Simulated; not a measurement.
`OC[CH2][GaH2]` + HCl → `[Cl][GaH2]` + ethanol  (ligand exchange at a Ga–C bond)

Computed with an electronic-structure code on PBE0-D4/def2-TZVP structures; ΔE is electronic, products minus reactants. CCSD(T)/CBS adds triple-zeta CCSD(T) − MP2 to the extrapolated MP2 energy (def2 sets, frozen cores). This one scheme is used for every species. DFT in def2-TZVPP. B3LYP here is the variant with VWN-RPA as its local correlation; programs differ in this. For Ga outer-core shells are correlated without core-valence functions, which leaves a few kJ/mol of doubt a bond. Scalar relativity is left out up to krypton. One conformer a species, not always the lowest. Close contacts that the SMILES don't draw, and that count in the energies: Ga···O 2.21 Å in `OC[CH2][GaH2]`.

CCSD(T)/CBS gives -27.4 kcal/mol.

(1) Another level gave -26.7 kcal/mol. Which?
A. B3LYP/def2-TZVPP
B. PBE/def2-TZVPP
C. MP2/def2-TZVPP
D. CCSD/def2-TZVPP

(2) What do rigid-rotor, harmonic-oscillator terms from PBE0-D4/def2-TZVP frequencies (298.15 K, 1 bar) make of the CCSD(T)/CBS value? (Best estimate.)

Largest T1 diagnostic among the species: 0.012.

Results:

(1) C. MP2/def2-TZVPP -26.7, B3LYP -32.2, PBE -29.6, CCSD/def2-TZVPP -27.7 kcal/mol.

(2) Computed: ΔZPE = +2.5 kcal/mol, ΔH = -25.2 kcal/mol, ΔS = 25 J/(mol·K), ΔG = -27.0 kcal/mol.

The D4 term adds +2.1 kcal/mol with B3LYP and +1.1 kcal/mol with PBE0; it sums over pairs of atoms, weighted by their polarisabilities, and B3LYP, whose exchange is more repulsive, gets the larger term. From BLYP to BHLYP (50 % exact exchange), in def2-TZVPP and without D4, ΔE moves by −0.8 kcal/mol.

CCSD(T)/CBS has its own doubt, a few kJ/mol and more with outer-core shells, so smaller differences from it don't rank the levels.

Wall times of runs on species here (2 to 11 atoms): PBE0-D4/def2-TZVPP single point (4 runs), 0.2 to 2.2 s each; PBE0-D4/def2-TZVP relaxation (4 runs), 0.65 to 27 s each; CCSD(T)/def2-TZVPP single point (4 runs), 0.25 to 96 s each; PBE0-D4/def2-TZVP vibrational analysis (4 runs), 1.5 s to 1.8 min each. They ran on 2 to 4 threads of Arm Neoverse V2 or Intel Xeon Platinum 8488C (where recorded). Some hosts were shared, so the times are rough. The program was a development build.
